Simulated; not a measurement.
Bi, 83 electrons, occupied as [Hg] 6p3.

All-electron calculation, Dirac Kohn-Sham, BP86, spin-unpolarised, spherical densities, point nucleus; open shells are shared between the two j in proportion to 2j + 1. Program: a radial shooting solver on a logarithmic mesh with Libxc functionals.

Energy parts (hartree):
part                       energy
total                 -21583.8579
kinetic                25250.7796
electron-nucleus      -54732.4143
Hartree                 8298.8145
exchange-correlation    -401.0376

Orbitals (lengths in bohr, moments of r in powers of bohr; <r^-3> diverges for s and p1/2; r(max) is where P^2 peaks; r(90%) holds 90 % of the orbital's charge):
orbital  occ.  eigenvalue (hartree)      <r^2>  r(90%)    r(max)  <r^-3>
1s1/2       2             -3327.018  0.0003459  0.0290  0.009649       -
2s1/2       2             -597.2076   0.005184   0.103   0.05639       -
2p1/2       2             -573.7224   0.003642  0.0902   0.04118       -
2p3/2       4             -488.4270   0.004822   0.102   0.04901   24420
3s1/2       2             -144.1398    0.03358   0.252    0.1587       -
3p1/2       2             -133.5416    0.03049   0.244    0.1478       -
3p3/2       4             -114.4444    0.03680   0.266    0.1636    5796
3d3/2       4             -97.10790    0.02802   0.240    0.1269    1019
3d5/2       6             -93.06107    0.02972   0.247    0.1312   826.9
4s1/2       2             -33.08121     0.1604   0.540    0.3563       -
4p1/2       2             -28.47504     0.1625   0.548    0.3536       -
4p3/2       4             -23.76886     0.1933   0.597    0.3855    1435
4d3/2       4             -16.28709     0.2000   0.620    0.3763   229.8
4d5/2       6             -15.40913     0.2105   0.635    0.3859   182.1
5s1/2       2              -5.78307     0.7745    1.18    0.7714       -
4f5/2       6              -5.70323     0.2291   0.693    0.3399   40.64
4f7/2       8              -5.50146     0.2356   0.703    0.3443   38.46
5p1/2       2              -4.18694     0.8831    1.27    0.8069       -
5p3/2       4              -3.27978      1.072    1.41    0.8830   272.7
5d3/2       4              -1.05937      1.698    1.82     1.017   29.63
5d5/2       6              -0.94921      1.828    1.89     1.047   22.82
6s1/2       2              -0.53473      5.367    3.19     1.872       -
6p1/2       1              -0.22568      8.726    4.16     2.230       -
6p3/2       2              -0.15486      11.80    4.85     2.558   19.64

The highest occupied level is 6p3/2 at -4.214 eV. For comparison, the ionisation energy in NIST's Atomic Spectra Database is 7.286 eV (measured). In exact Kohn-Sham theory the highest level is minus the ionisation energy, but local and semilocal functionals leave it too shallow, through self-interaction and a potential that decays too fast; potentials with the right tail come closer. Summed over all electrons, <r^2> = 75.76 bohr^2, which gives a Langevin (diamagnetic) susceptibility term of -60 x 10^-6 cm^3/mol. The density falls to 0.001 e/bohr^3 at r = 4.78 bohr.

Beside tabulated values, note that spin-unpolarised runs miss the spin-polarisation part of the exchange energy of open shells.

The run behind this took 0.18 s of wall time on one thread (processor not recorded).
